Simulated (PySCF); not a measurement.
norbornene (C₇H₁₀), singlet, at a GFN2-xTB geometry, with bond 11-4 at 1.6 times its length. Base run: PySCF with HF/STO-3G.

PySCF was given this input:
```python
from pyscf import gto, scf

mol = gto.Mole()
mol.atom = '''
    C     1.322721    0.396612   -0.608747
    C     0.655831    1.359101    0.013951
    C    -0.439514    0.704270    0.815466
    C    -1.463761    0.192573   -0.225391
    C    -0.689399   -0.925025   -0.948440
    C     0.681838   -0.914123   -0.231580
    C     0.248580   -0.607724    1.205564
    H     2.126406    0.492333   -1.316069
    H     0.788951    2.422616   -0.067240
    H    -0.872755    1.301193    1.614553
    H    -1.961517    1.465314   -1.306958
    H    -2.349724   -0.197034    0.275523
    H    -0.581787   -0.733865   -2.015384
    H    -1.175152   -1.892236   -0.821217
    H     1.280694   -1.806775   -0.396199
    H     1.091522   -0.459507    1.879231
    H    -0.431077   -1.348864    1.623235
'''
mol.basis = 'sto-3g'
mol.charge = 0
mol.spin = 0
mol.verbose = 4
mol.build()

mf = scf.RHF(mol)
mf.kernel()
mf.analyze()
```

Each row names what was changed in the base input (with any setting that the change needs).

```
change                                       ΔE vs base (mEh)  SCF cycles
-------------------------------------------  ----------------  ----------
base                                                    0.000           9
init_guess = sap                                        0.000          10
diis_space = 12                                         0.000           9
init_guess = mod_huckel                                 0.000          13
conv_tol = 1e-4                                         0.000           5
conv_tol = 1e-7                                         0.000           7
diis_space = 20                                         0.000           9
init_guess = 1e                                         0.000          14
init_guess = atom                                       0.000           9
conv_tol_grad = 1e-7                                    0.000          13
level_shift = 0.1 (with mf.max_cycle = 100)             0.000           9
conv_tol = 1e-12                                        0.000          16
DIIS = EDIIS                                            0.000          18
```
